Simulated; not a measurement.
Reactions of C3H5ClSi (`C=C=C([SiH3])Cl`).

Calculated with an electronic-structure code (gas phase, PBE0-D4/def2-TZVP geometries, no zero-point term in ΔE). CCSD(T)/CBS is the MP2 limit (def2-TZVPP, def2-QZVPP) plus CCSD(T) − MP2 in def2-TZVPP, frozen cores. This one scheme is used for every species. Double bonds are as drawn, so ΔE can hold a change between cis and trans. def2 core potentials past Kr. For Br, Mg, Sn outer-core shells are correlated without core-valence functions, which leaves a few kJ/mol of doubt a bond. Scalar relativity is left out up to krypton. One conformer a species, not always the lowest.

(1) Order these by ΔE at CCSD(T)/CBS, lowest first. (An estimate is asked.)
A. `C=C=C([SiH3])Cl` + `[NH2][SnH2][OH]` → `[OH][SnH2][NH][SiH3]` + `C=C=CCl`
B. `C=C=C([SiH3])Cl` + H₂ → `C=C=CCl` + SiH₄
C. `C=C=C([SiH3])Cl` + NH₃ → `C=C=C(N)[SiH3]` + HCl
D. `C=C=C([SiH3])Cl` + `C[O][Mg][NH2]` → `[NH2][Mg][O][SiH3]` + `C=C=C(C)Cl`
E. `C=C=C([SiH3])Cl` + `F/C=C/Br` → `[SiH3]/C=C/Br` + `C=C=C(F)Cl`
F. `C=C=C([SiH3])Cl` + `FCS` → `FCS[SiH3]` + `C=C=CCl`
G. `C=C=C([SiH3])Cl` + `O[SiH2][SiH](O)Cl` → `O[SiH2][SiH]([SiH3])Cl` + `C=C=C(O)Cl`

Largest T1 diagnostic: 0.013, for `[NH2][SnH2][OH]`.

Answers

(1) D (-45.1 kcal/mol), A (-12.4 kcal/mol), F (-9.3 kcal/mol), B (-1.5 kcal/mol), C (+0.6 kcal/mol), E (+4.2 kcal/mol), G (+44.0 kcal/mol).

Wall-clock times of runs on species here (2 to 12 atoms): PBE0-D4/def2-TZVPP single point (20 runs), 0.05 to 4.6 s each; PBE0-D4/def2-TZVP vibrational analysis (15 runs), 0.15 s to 3.1 min each. They ran on 2 to 4 threads of various AMD EPYC and Arm Neoverse processors (where recorded). Some hosts were shared, so the times are rough. The program was a development build.
